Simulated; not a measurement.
Born–Oppenheimer molecular dynamics of C3H13AlSi (18 atoms, charge 0, multiplicity 1). It starts at the highest image of a converged band. Of that band: A structure lower than the last end lies on the path between it and the top, so the climb from that side starts below the end, which may itself be a saddle point or a shallow side well. A vibrational analysis at the climbing image gives one clearly imaginary mode, 862i cm⁻¹: a first-order saddle point.

Theory: RKS LDA/6-31G* in the program.

```yaml
ensemble: NVE (velocity Verlet)
time_step: 0.5 fs
steps_asked: 200
starting_velocities_drawn_for: 300 K
seed: 8245
```

Frames 2.5 fs apart, positions in Å, forces in eV/Å.

Velocities at 45 fs (Å/ps):

```
Al -6.87 -10.75 0.64
H 9.05 -20.44 16.26
C 6.58 6.04 1.51
H 26.13 -7.55 -7.84
H -15.77 16.89 -7.58
H 15.92 -12.71 -8.10
C 5.14 4.45 -1.57
H -4.31 -8.36 -11.50
H 16.87 4.20 5.41
C -2.94 -2.44 -6.29
H 8.42 -1.30 10.62
H -17.20 7.73 8.35
H -18.12 4.37 -13.64
Si 2.01 7.68 1.86
H -7.71 3.28 -16.83
H 3.76 -3.54 13.47
H 1.57 21.48 -11.37
H 4.62 -26.00 29.55
```

```xyz
18
Properties=species:S:1:pos:R:3:forces:R:3 time_fs=45 energy_less_start_eV=-0.188 T=391
Al 0.156 -0.161 -0.098 -0.77 -0.06 -0.22
H -0.213 -1.206 1.074 0.08 0.06 0.24
C 2.094 -0.172 -0.439 -0.44 -0.18 -1.02
H 2.274 -1.212 -0.818 0.05 0.30 0.28
H 2.617 0.502 -1.140 -0.27 0.10 -0.09
H 2.594 -0.069 0.514 0.39 -0.13 0.78
C -1.562 -0.143 -1.159 1.25 -0.57 -0.66
H -1.353 -1.208 -1.415 -0.06 -0.43 0.04
H -2.422 -0.263 -0.483 -0.13 0.30 0.22
C -1.933 0.506 -2.485 -0.26 1.47 0.94
H -2.878 0.120 -2.885 -0.22 -0.28 -0.22
H -2.135 1.597 -2.294 0.12 -0.37 -0.27
H -1.176 0.477 -3.285 0.21 -0.22 0.12
Si 0.040 2.674 0.678 0.32 -1.06 0.09
H 1.258 3.272 1.329 -0.19 0.15 -0.13
H 0.313 2.268 -0.757 -0.01 0.28 0.24
H -1.222 3.478 0.766 0.07 -0.10 0.14
H -0.073 1.280 1.445 -0.14 0.72 -0.47
18
Properties=species:S:1:pos:R:3:forces:R:3 time_fs=47.5 energy_less_start_eV=-0.061 T=331
Al 0.138 -0.188 -0.096 -0.07 -0.24 0.13
H -0.188 -1.252 1.119 0.05 0.31 -0.09
C 2.110 -0.158 -0.438 -0.40 -0.90 -0.80
H 2.338 -1.212 -0.828 -0.23 0.93 0.31
H 2.571 0.546 -1.160 -0.16 -0.03 0.13
H 2.645 -0.102 0.517 0.11 0.13 0.29
C -1.546 -0.135 -1.165 1.18 -1.42 -1.03
H -1.366 -1.233 -1.440 -0.14 0.36 0.31
H -2.386 -0.243 -0.463 -0.22 0.29 0.12
C -1.940 0.504 -2.498 -0.08 1.95 1.55
H -2.872 0.105 -2.869 -0.73 -0.49 -0.38
H -2.172 1.599 -2.284 0.26 -0.68 -0.45
H -1.212 0.482 -3.317 0.39 -0.15 0.08
Si 0.045 2.692 0.683 -0.48 -1.66 0.42
H 1.239 3.288 1.287 0.40 0.42 0.23
H 0.322 2.266 -0.719 0.03 0.14 -0.16
H -1.214 3.527 0.742 0.23 -0.25 0.16
H -0.065 1.244 1.500 -0.13 1.29 -0.82
18
Properties=species:S:1:pos:R:3:forces:R:3 time_fs=50 energy_less_start_eV=-0.092 T=345
Al 0.120 -0.215 -0.095 0.69 -0.30 0.36
H -0.160 -1.281 1.158 -0.03 0.45 -0.30
C 2.123 -0.148 -0.441 -0.34 -0.37 0.46
H 2.390 -1.164 -0.822 -0.19 0.20 -0.15
H 2.515 0.589 -1.172 0.02 -0.07 0.27
H 2.701 -0.128 0.535 -0.50 0.39 -0.66
C -1.525 -0.133 -1.176 0.36 -1.44 -0.76
H -1.388 -1.241 -1.448 -0.12 0.46 0.35
H -2.361 -0.207 -0.437 0.13 0.26 -0.29
C -1.949 0.511 -2.503 -0.54 0.34 0.80
H -2.902 0.064 -2.872 0.27 0.00 0.02
H -2.196 1.567 -2.299 0.08 0.26 -0.26
H -1.227 0.478 -3.343 0.15 -0.08 0.34
Si 0.050 2.706 0.689 -0.52 -1.49 0.58
H 1.241 3.327 1.257 0.49 0.44 0.31
H 0.333 2.273 -0.691 0.05 0.03 -0.48
H -1.193 3.562 0.727 0.16 -0.26 0.17
H -0.066 1.282 1.508 -0.14 1.19 -0.75
18
Properties=species:S:1:pos:R:3:forces:R:3 time_fs=52.5 energy_less_start_eV=-0.150 T=373
Al 0.104 -0.243 -0.092 1.40 -0.21 0.34
H -0.134 -1.283 1.181 -0.15 0.41 -0.29
C 2.134 -0.140 -0.442 -0.95 0.46 0.87
H 2.431 -1.106 -0.825 0.03 -0.86 -0.68
H 2.459 0.628 -1.168 0.16 0.00 0.25
H 2.730 -0.130 0.519 -0.51 0.57 -0.51
C -1.501 -0.137 -1.191 -0.41 -0.45 -0.38
H -1.417 -1.225 -1.435 -0.06 -0.25 0.11
H -2.330 -0.155 -0.427 0.26 0.16 -0.41
C -1.959 0.520 -2.504 -0.44 -1.19 0.14
H -2.919 0.023 -2.875 0.83 0.40 0.27
H -2.215 1.551 -2.329 -0.13 1.07 -0.01
H -1.232 0.469 -3.349 -0.05 0.00 0.44
Si 0.053 2.717 0.696 0.35 -0.45 0.15
H 1.270 3.391 1.244 -0.05 0.09 0.08
H 0.347 2.282 -0.690 0.01 0.05 -0.36
H -1.165 3.582 0.723 -0.10 -0.11 0.16
H -0.074 1.387 1.474 -0.20 0.31 -0.17
18
Properties=species:S:1:pos:R:3:forces:R:3 time_fs=55 energy_less_start_eV=-0.114 T=355
Al 0.090 -0.272 -0.089 1.98 0.04 0.05
H -0.118 -1.262 1.188 -0.29 0.21 -0.06
C 2.140 -0.130 -0.439 -1.56 -0.18 -0.30
H 2.472 -1.091 -0.864 -0.16 -0.23 -0.40
H 2.413 0.666 -1.150 0.21 0.05 0.11
H 2.731 -0.100 0.477 0.10 0.51 0.55
C -1.479 -0.144 -1.208 -0.65 0.41 -0.28
H -1.450 -1.223 -1.417 -0.08 -0.73 -0.09
H -2.285 -0.093 -0.440 -0.04 0.02 -0.07
C -1.972 0.525 -2.505 0.13 -0.29 0.42
H -2.892 0.003 -2.864 0.19 0.22 0.07
H -2.239 1.588 -2.361 0.11 0.01 0.01
H -1.239 0.460 -3.330 0.07 0.08 0.11
Si 0.057 2.728 0.703 1.27 1.38 -1.08
H 1.295 3.460 1.236 -0.53 -0.28 -0.11
H 0.361 2.295 -0.708 -0.10 0.15 0.05
H -1.141 3.596 0.728 -0.31 0.06 0.12
H -0.096 1.507 1.432 -0.34 -1.41 0.91
18
Properties=species:S:1:pos:R:3:forces:R:3 time_fs=57.5 energy_less_start_eV=-0.005 T=304
Al 0.082 -0.300 -0.086 2.30 0.37 -0.35
H -0.119 -1.228 1.191 -0.40 -0.06 0.26
C 2.139 -0.121 -0.437 -1.42 -0.89 -1.00
H 2.502 -1.087 -0.925 -0.42 0.78 0.27
H 2.379 0.708 -1.125 0.13 -0.01 -0.01
H 2.736 -0.040 0.463 0.24 0.23 0.73
C -1.461 -0.150 -1.226 -0.73 0.01 -0.27
H -1.488 -1.258 -1.402 -0.12 0.01 -0.04
H -2.243 -0.031 -0.457 -0.30 -0.11 0.28
C -1.984 0.527 -2.503 1.07 0.86 0.70
H -2.856 -0.006 -2.849 -0.86 -0.26 -0.30
H -2.256 1.627 -2.391 0.31 -0.95 0.10
H -1.242 0.456 -3.306 0.21 0.13 -0.27
Si 0.063 2.741 0.708 1.30 1.80 -1.53
H 1.292 3.513 1.223 -0.55 -0.42 -0.09
H 0.369 2.316 -0.724 -0.17 0.18 0.34
H -1.136 3.612 0.740 -0.28 0.06 0.07
H -0.137 1.549 1.440 -0.32 -1.73 1.10
18
Properties=species:S:1:pos:R:3:forces:R:3 time_fs=60 energy_less_start_eV=-0.086 T=342
Al 0.078 -0.328 -0.083 2.33 0.63 -0.56
H -0.143 -1.198 1.209 -0.42 -0.21 0.41
C 2.131 -0.116 -0.440 -0.75 -0.20 -0.04
H 2.510 -1.043 -0.973 -0.24 0.62 0.44
H 2.352 0.748 -1.101 -0.03 -0.14 -0.04
H 2.751 0.032 0.485 -0.43 -0.25 -0.35
C -1.446 -0.155 -1.245 -1.14 -0.46 0.28
H -1.532 -1.293 -1.390 -0.08 0.76 0.00
H -2.217 0.025 -0.460 -0.08 -0.27 0.17
C -1.991 0.533 -2.498 1.16 -0.10 -0.08
H -2.863 -0.026 -2.850 -0.44 0.06 -0.17
H -2.257 1.616 -2.415 0.15 -0.45 0.32
H -1.234 0.459 -3.296 -0.02 0.14 -0.26
Si 0.072 2.758 0.710 0.19 0.18 -0.56
H 1.258 3.542 1.205 -0.10 -0.24 0.14
H 0.368 2.348 -0.721 -0.15 0.08 0.28
H -1.145 3.631 0.756 -0.04 -0.10 0.02
H -0.194 1.498 1.506 0.09 -0.06 -0.01
18
Properties=species:S:1:pos:R:3:forces:R:3 time_fs=62.5 energy_less_start_eV=0.062 T=271
Al 0.079 -0.354 -0.082 2.10 0.67 -0.44
H -0.192 -1.179 1.250 -0.34 -0.12 0.19
C 2.119 -0.112 -0.443 -0.85 1.22 0.87
H 2.505 -0.967 -0.998 0.30 -0.50 -0.04
H 2.324 0.780 -1.078 -0.19 -0.18 -0.07
H 2.743 0.090 0.491 -0.63 -0.59 -0.71
C -1.437 -0.163 -1.263 -1.43 -0.19 1.01
H -1.582 -1.287 -1.378 -0.05 0.54 -0.07
H -2.195 0.066 -0.453 0.21 -0.37 -0.09
C -1.993 0.539 -2.493 0.85 -1.89 -1.08
H -2.894 -0.041 -2.860 0.50 0.64 0.17
H -2.250 1.583 -2.420 -0.17 0.82 0.51
H -1.227 0.470 -3.300 -0.31 0.10 -0.09
Si 0.082 2.775 0.710 -1.09 -0.98 0.32
H 1.219 3.559 1.196 0.53 0.11 0.42
H 0.359 2.385 -0.704 -0.06 -0.08 -0.09
H -1.157 3.644 0.774 0.18 -0.23 -0.02
H -0.247 1.440 1.575 0.45 1.02 -0.81
18
Properties=species:S:1:pos:R:3:forces:R:3 time_fs=65 energy_less_start_eV=0.076 T=264
Al 0.085 -0.379 -0.081 1.67 0.54 -0.21
H -0.260 -1.166 1.302 -0.16 0.09 -0.23
C 2.103 -0.102 -0.442 -1.34 1.20 0.27
H 2.516 -0.917 -1.023 0.41 -0.74 -0.13
H 2.284 0.802 -1.060 -0.27 -0.04 -0.18
H 2.700 0.115 0.461 -0.02 -0.51 0.17
C -1.435 -0.171 -1.276 -1.10 0.47 1.33
H -1.636 -1.252 -1.371 -0.10 -0.43 -0.17
H -2.162 0.085 -0.450 0.12 -0.26 -0.04
C -1.990 0.536 -2.494 0.63 -1.14 -1.09
H -2.900 -0.021 -2.862 0.45 0.52 0.15
H -2.250 1.589 -2.396 -0.05 0.42 0.43
H -1.237 0.487 -3.311 -0.25 0.07 -0.11
Si 0.089 2.790 0.712 -1.45 -1.16 0.80
H 1.209 3.580 1.211 0.63 0.15 0.44
H 0.345 2.417 -0.691 0.03 -0.18 -0.40
H -1.160 3.644 0.790 0.19 -0.19 -0.04
H -0.273 1.439 1.598 0.59 1.22 -0.99
18
Properties=species:S:1:pos:R:3:forces:R:3 time_fs=67.5 energy_less_start_eV=-0.063 T=331
Al 0.095 -0.403 -0.081 1.10 0.37 -0.13
H -0.338 -1.149 1.341 0.05 0.23 -0.53
C 2.080 -0.087 -0.440 -1.20 -0.17 -1.15
H 2.548 -0.904 -1.051 -0.19 0.20 0.51
H 2.229 0.821 -1.052 -0.23 0.08 -0.21
H 2.658 0.111 0.442 0.61 -0.22 1.05
C -1.438 -0.177 -1.282 -0.51 0.22 1.08
H -1.695 -1.240 -1.373 -0.03 -0.69 -0.12
H -2.124 0.089 -0.448 -0.25 -0.01 0.24
C -1.983 0.527 -2.499 0.76 1.02 -0.24
H -2.884 0.028 -2.857 -0.48 -0.14 -0.18
H -2.252 1.617 -2.346 0.31 -0.77 0.11
H -1.260 0.508 -3.329 0.07 0.05 -0.25
Si 0.094 2.803 0.715 -0.69 -0.53 0.67
H 1.234 3.608 1.250 0.11 -0.20 0.13
H 0.333 2.439 -0.701 0.06 -0.13 -0.28
H -1.152 3.634 0.805 0.01 0.01 -0.05
H -0.266 1.508 1.564 0.51 0.69 -0.65
18
Properties=species:S:1:pos:R:3:forces:R:3 time_fs=70 energy_less_start_eV=-0.129 T=363
Al 0.107 -0.426 -0.082 0.45 0.27 -0.24
H -0.414 -1.119 1.348 0.21 0.24 -0.59
C 2.051 -0.072 -0.443 -0.10 -0.49 -0.45
H 2.570 -0.883 -1.052 -0.51 0.52 0.61
H 2.160 0.844 -1.056 -0.09 0.00 -0.01
H 2.645 0.091 0.474 0.01 -0.13 0.06
C -1.444 -0.182 -1.284 -0.38 -0.93 0.75
H -1.754 -1.264 -1.381 0.30 0.14 0.08
H -2.099 0.092 -0.434 -0.40 0.12 0.23
C -1.973 0.524 -2.506 0.60 1.44 0.16
H -2.892 0.070 -2.860 -0.64 -0.33 -0.20
H -2.237 1.606 -2.290 0.36 -0.71 -0.14
H -1.280 0.533 -3.360 0.20 0.00 -0.12
Si 0.097 2.815 0.719 0.40 0.91 -0.38
H 1.264 3.625 1.297 -0.39 -0.49 -0.19
H 0.325 2.454 -0.725 0.04 0.02 0.14
H -1.143 3.624 0.817 -0.20 0.24 -0.05
H -0.229 1.612 1.494 0.12 -0.81 0.35
18
Properties=species:S:1:pos:R:3:forces:R:3 time_fs=72.5 energy_less_start_eV=-0.016 T=309
Al 0.120 -0.448 -0.082 -0.20 0.33 -0.49
H -0.476 -1.076 1.323 0.28 0.10 -0.36
C 2.022 -0.060 -0.448 0.43 0.07 0.90
H 2.564 -0.837 -1.021 -0.18 -0.11 -0.05
H 2.086 0.867 -1.060 0.07 -0.11 0.21
H 2.633 0.065 0.511 -0.60 0.08 -0.89
C -1.452 -0.192 -1.281 -0.51 -1.36 0.71
H -1.796 -1.281 -1.385 0.48 0.55 0.22
H -2.097 0.101 -0.408 -0.15 0.03 -0.22
C -1.961 0.526 -2.513 -0.17 0.02 -0.25
H -2.932 0.096 -2.874 0.41 0.07 0.16
H -2.203 1.558 -2.241 0.08 0.53 -0.11
H -1.290 0.557 -3.397 0.08 -0.08 0.28
Si 0.101 2.829 0.722 0.80 2.08 -1.35
H 1.274 3.614 1.333 -0.45 -0.45 -0.31
H 0.319 2.470 -0.742 0.04 0.14 0.40
H -1.145 3.628 0.826 -0.18 0.26 -0.03
H -0.185 1.668 1.445 -0.24 -2.15 1.18
```

Of the whole run (100 fs, mean temperature of the second half 331 K): The conserved energy stayed within 0.12 meV per atom of its start (net change 0.057 meV per atom), so the integration is sound. A run of 0.1 ps of so small a system gives no equilibrium averages. The orbitals stay closed-shell, which can raise the energy where a bond breaks towards radicals; this wasn't checked here.

The run took 13 min on 2 threads of Intel(R) Xeon(R) Processor @ 2.50GHz (Skylake/Cascade Lake), on a shared host, peak memory 0.17 GiB.
